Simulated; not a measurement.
Consider the formal exchange of groups at a B–N bond: `CB(N)Cl` + `N=[CH][AlH2]` → `CB(Cl)[C](=N)[AlH2]` + NH₃.

Calculated with an electronic-structure code (gas phase, PBE0-D4/def2-TZVP geometries, no zero-point term in ΔE). CCSD(T)/CBS is the MP2 limit (def2-TZVPP, def2-QZVPP) plus CCSD(T) − MP2 in def2-TZVPP, frozen cores. This one scheme is used for every species. Each species was taken in one conformer, which may not be the lowest. Close contacts that the SMILES don't draw, and that count in the energies: Al···Cl 2.61 Å in `CB(Cl)[C](=N)[AlH2]`.

```csv
species,CCSD(T)/CBS(def2) energy (Eh)
`CB(N)Cl`,-580.44617
`N=[CH][AlH2]`,-337.11808
`CB(Cl)[C](=N)[AlH2]`,-861.01435
NH₃,-56.50880
```

Q: Work out ΔE.

A: ΔE = (-861.01435) + (-56.50880) − (-580.44617) − (-337.11808) = 0.04110 Eh = +107.9 kJ/mol.

Largest T1 diagnostic among the species: 0.012.

The D4 term adds −9.8 kJ/mol with B3LYP and −5.6 kJ/mol with PBE0; it sums over pairs of atoms, weighted by their polarisabilities, and B3LYP, whose exchange is more repulsive, gets the larger term. From PBE to PBE0 (25 % exact exchange), in def2-TZVPP and without D4, ΔE moves by +5.1 kJ/mol. In def2-TZVPP, CCSD(T) changes the Hartree–Fock value by −26.8 kJ/mol (the triples alone add −5.8 kJ/mol) and MP2 changes it by −26.7 kJ/mol.

B3LYP here is the variant with VWN-RPA as its local correlation; programs differ in this.

Wall times of runs on species here (4 to 12 atoms): PBE0-D4/def2-TZVPP single point (4 runs), 0.46 to 3.8 s each on 2 to 4 threads; PBE0-D4/def2-TZVP vibrational analysis (3 runs), 7.5 to 91 s each on 2 threads. They ran on AMD EPYC 7R13 or Arm Neoverse V2. The hosts were shared, and the program was a development build.
